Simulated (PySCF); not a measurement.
Isomers of C2H12Si4, mass 148.002 u with the commonest isotopes. Method used: wB97X-D/def2-SVPD in PySCF (dipole) on a GFN2-xTB geometry, gas phase. One conformer each, none proved a minimum here; rigid rotors.

**Question.** Order these by dipole moment, smallest first.
A. `[CH2:1]1[SiH2:2][CH2:3][SiH2:4][SiH2:5][SiH2:6]1` with Si6–C1–Si2–C3 68°, C1–Si2–C3–Si4 -68°, Si2–C3–Si4–Si5 53°, C3–Si4–Si5–Si6 -36°
B. `[SiH3:1][Si:2]1([SiH3:3])[CH2:4][CH2:5][SiH2:6]1` with Si1–Si2–C4–C5 99°, Si2–C4–C5–Si6 17°, C4–C5–Si6–Si2 -14°, Si1–Si2–Si6–C5 -95°
C. `C[C@H]1[SiH2][Si@H]([SiH3])[SiH2]1`

**Answer.** C (0.55 D), B (0.76 D), A (0.97 D).

**Question.** Order these by radius of gyration √(Σ m r²/M), largest first.
A. `[SiH2]1[Si@H]([SiH2][C@@H]1C)[SiH3]`
B. `[CH2:1]1[SiH2:2][CH2:3][SiH2:4][SiH2:5][SiH2:6]1` with Si6–C1–Si2–C3 68°, C1–Si2–C3–Si4 -68°, Si2–C3–Si4–Si5 53°, C3–Si4–Si5–Si6 -36°
C. `[SiH3:1][Si:2]1([SiH3:3])[CH2:4][CH2:5][SiH2:6]1` with Si1–Si2–C4–C5 99°, Si2–C4–C5–Si6 17°, C4–C5–Si6–Si2 -14°, Si1–Si2–Si6–C5 -95°

**Answer.** A (2.257 Å), C (2.185 Å), B (2.085 Å).

**Question.** Order these by rotational constant A, smallest first.
A. `C[C@H]1[SiH2][Si@H]([SiH3])[SiH2]1`
B. `[SiH3:1][Si:2]1([SiH3:3])[CH2:4][CH2:5][SiH2:6]1` with Si1–Si2–C4–C5 99°, Si2–C4–C5–Si6 17°, C4–C5–Si6–Si2 -14°, Si1–Si2–Si6–C5 -95°
C. `[CH2:1]1[SiH2:2][CH2:3][SiH2:4][SiH2:5][SiH2:6]1` with Si6–C1–Si2–C3 68°, C1–Si2–C3–Si4 -68°, Si2–C3–Si4–Si5 53°, C3–Si4–Si5–Si6 -36°

**Answer.** B (1467 MHz), C (1520 MHz), A (2640 MHz).

```tsv
SMILES	point group	Ia (u·Å²)	Ib (u·Å²)	Ic (u·Å²)	κ	μa (D)	μb (D)	μc (D)
C[C@H]1[SiH2][Si@H]([SiH3])[SiH2]1	Cs	191.43	597.46	719.24	-0.85	0.54	0.00	0.12
C1[SiH2]C[SiH2][SiH2][SiH2]1	Cs	332.46	335.71	618.36	0.96	0.54	0.00	0.81
[SiH3][Si]1([SiH3])CC[SiH2]1	C1	344.42	449.71	618.52	-0.06	0.52	0.05	0.56
```

Timing: 3 timed runs behind this (TDDFT wB97X-D/def2-SVPD; inputs of 18 atoms) took 88 s to 2.6 min of wall time each, on one thread of Arm Neoverse N1 or Intel Xeon at 2.5 GHz. The hosts were shared with other jobs, which can slow a run.
